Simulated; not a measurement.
A made-up structure of CH$_{3}$BF$_{2}$, singlet:

B1  (0.339, -0.532, 0.054)
C2  (-0.498, 0.795, -0.085)
F3  (0.640, -0.897, 1.415)
F4  (-0.273, -1.680, -0.564)
H5  (-1.100, 0.934, -0.947)
H6  (-0.374, 1.559, 0.639)
H7  (1.345, -0.363, -0.477)
(Å)

It is relaxed with PBE-D4/def2-SVP and then PBE0-D4/def2-TZVP. Atoms count as bonded within 1.22 times the sum of their covalent radii (H–H: 0.88 Å). The end point is not checked to be a true minimum.

**Question.** Does its bonding change? (A judgement: the text doesn't fix the answer.)

**Answer.** Computed: Yes. Formed: C2–H7; broken: B1–H7.

Where it ends: The first stage lowers the energy by 4.50 eV in 12 steps. It ends as CH₃BF₂ ([CH3][B]([F])[F]):
```csv
atom,x (Å),y (Å),z (Å)
B1,0.0498,-0.8267,0.3039
C2,-0.0480,0.6311,-0.2274
F3,0.5477,-1.1080,1.4969
F4,-0.3345,-1.8656,-0.4194
H5,-0.8599,0.7524,-0.9454
H6,-0.1579,1.3556,0.5803
H7,0.8825,0.8763,-0.7525
```

Labels in which every atom is bracketed show which atoms are joined, not bond orders.

For scale, one of the runs: PBE0-D4/def2-TZVP relaxation, 142 basis functions, launched by `dft run in.yaml --threads 2 --pin off --events-out ev --progress --plain --max-ram 4352MiB`. The run took about 18 s on 2 CPU threads of an Arm Neoverse V1 (shared host).
